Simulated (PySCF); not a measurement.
ethylene glycol cation (C2H6O2), SMILES OCCO (connectivity only; charge and spin as stated), charge +1, multiplicity 2.

Coordinates come from a PBE-D3(BJ)/def2-SVP optimisation. The geometry has at least one imaginary mode, so it is a saddle point at that level. The multiplicity is an assumed one; other spin states were not compared. Other conformers were not sampled.

Method: PBE/def2-TZVP (PySCF).

Gas-phase values at a fixed geometry.

Estimate the frontier levels, dipole moment and polarisability. (An estimate is asked for; the answer gives what the named calculation found.)


```json
{
  "α spin, highest occupied and lowest empty level": "-13.15 and -5.89 eV",
  "β spin, highest occupied and lowest empty level": "-13.40 and -12.33 eV",
  "dipole_moment_about_the_centre_of_nuclear_charge": "2.84 D",
  "mean_static_polarisability": "42.2 bohr³ (6.26 Å³)",
  "polarisability_principal_values": "26.5, 38.7, 61.6 bohr³",
  "⟨S²⟩": "0.752 (pure state 0.75)"
}
```
